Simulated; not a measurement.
`[SiH3][N]([SiH3])[Zn][Cl]` + NH₃ → `[NH2][Zn][N]([SiH3])[SiH3]` + HCl  (ligand exchange at a Zn–Cl bond)

Calculated with an electronic-structure code (gas phase, PBE0-D4/def2-TZVP geometries, no zero-point term in ΔE). CCSD(T)/CBS adds triple-zeta CCSD(T) − MP2 to the extrapolated MP2 energy (def2 sets, frozen cores). This one scheme is used for every species. Functionals use def2-TZVPP. B3LYP here is the variant with VWN-RPA as its local correlation; programs differ in this. HSE06 is defined as in plane-wave codes. Scalar relativity is left out up to krypton. Each species was taken in one conformer, which may not be the lowest.

`[SiH3][N]([SiH3])[Zn][Cl]`:

```xyz
11

Si   -1.269   -1.037   -0.111
N     0.171   -0.094    0.007
Si    0.192    1.631    0.051
Zn    1.766   -0.973    0.100
Cl    3.590   -1.978    0.205
H    -0.883   -2.476   -0.156
H    -2.040   -0.712   -1.344
H    -2.170   -0.826    1.056
H     1.612    2.080    0.121
H    -0.435    2.220   -1.165
H    -0.532    2.166    1.237
```

NH₃:

```xyz
4

N     0.164    0.205    0.104
H     0.478   -0.713    0.395
H    -0.797    0.300    0.410
H     0.155    0.208   -0.909
```

`[NH2][Zn][N]([SiH3])[SiH3]`:

```xyz
13

N    -3.162   -0.385   -0.296
Zn   -1.369   -0.191   -0.165
N     0.425    0.077    0.080
Si    0.946    0.985    1.448
Si    1.511   -0.595   -1.075
H    -3.529   -1.322   -0.204
H    -3.614    0.053   -1.087
H     1.832    0.189    2.344
H    -0.252    1.408    2.228
H     1.703    2.207    1.052
H     2.453   -1.572   -0.459
H     2.335    0.451   -1.746
H     0.719   -1.306   -2.120
```

HCl:

Cartesian coordinates in Å:
```
Cl -0.500 -0.398 0.024
H 0.500 0.398 -0.024
```

```
          level  ΔE (kcal/mol)  difference from CCSD(T)/CBS
         PBE-D4           25.9                         -2.5
       HSE06-D4           28.3                         -0.1
       PBE-QIDH           28.6                          0.2
            PBE           26.0                         -2.4
          B3LYP           27.7                         -0.7
  CCSD/def2-SVP           28.8                          0.4
  HF/def2-TZVPP           34.7                          6.3
CCSD/def2-TZVPP           27.6                         -0.8
  HF/def2-QZVPP           35.0                          6.6
 CCSD/CBS(def2)           29.2                          0.8
    CCSD(T)/CBS           28.4                            0
```

Largest T1 diagnostic among the species: 0.015.

From r2SCAN to r2SCAN0 (25 % exact exchange), in def2-TZVPP and without D4, ΔE moves by +1.7 kcal/mol. Leaving LDA and LC-ωPBE aside and taking each functional with its dispersion term where it has one, the values, not all of them listed here, spread over 4.7 kcal/mol, from BLYP-D4 to BHLYP-D4. LDA lies −2.2 kcal/mol from PBE without D4.

CCSD(T)/CBS has its own doubt, a few kJ/mol, so smaller differences from it don't rank the levels.

Wall-clock times of runs on species here (2 to 13 atoms): CCSD(T)/def2-SVP single point (2 runs), 0.1 to 0.51 s each on 2 threads; BLYP-D4/def2-TZVPP single point (4 runs), 0.2 to 3.7 s each on 2 to 4 threads; PBE0-D4/def2-TZVPP single point (4 runs), 0.2 to 7 s each on 2 to 4 threads; BHLYP-D4/def2-TZVPP single point (4 runs), 0.25 to 7.5 s each on 2 to 4 threads; CCSD(T)/def2-QZVPP single point (2 runs), 0.95 to 10 s each on 2 threads; PBE0-D4/def2-TZVP vibrational analysis (4 runs), 1.5 s to 5.3 min each on 2 to 4 threads. They ran on various AMD EPYC, Arm Neoverse and Intel Xeon processors (where recorded). Some hosts were shared, and the program was a development build.
